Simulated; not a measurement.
Species: Zr5TiO4(OH)4(HCO2)12, charge 0, multiplicity 1, gas phase. Level: B3LYP-D3(BJ)/def2-SVP // PBE-D3(BJ)/def2-SVP. B3LYP has the VWN-RPA correlation part, as in Gaussian. The multiplicity was assumed; other spin states weren't computed. def2 core potentials replace the inner electrons of Zr. 1 Ha = 27.2114 eV.

```tsv
state (all at the geometry of the parent)	total energy (Ha)
parent, N electrons	-3958.99949
N − 1 electrons	-3958.67036
N + 1 electrons	-3959.06268
```

**Question.** Work out the vertical ionisation energy, the vertical electron affinity, and from them the chemical potential μ = −(IE + EA)/2, the hardness η = IE − EA and the electrophilicity μ²/(2η).

**Answer.** IE = E(N − 1) − E(N) = 0.32913 Ha = 8.96 eV. EA = E(N) − E(N + 1) = 0.06319 Ha = 1.72 eV. Both are measured against an electron at rest far away. Fundamental gap IE − EA = 7.24 eV. The basis has no diffuse functions, which puts the anion too high, so the affinity is too small and the gap too large. μ = −(8.96 + 1.72)/2 = -5.34 eV. η = 7.24 eV. μ²/(2η) = 1.97 eV.
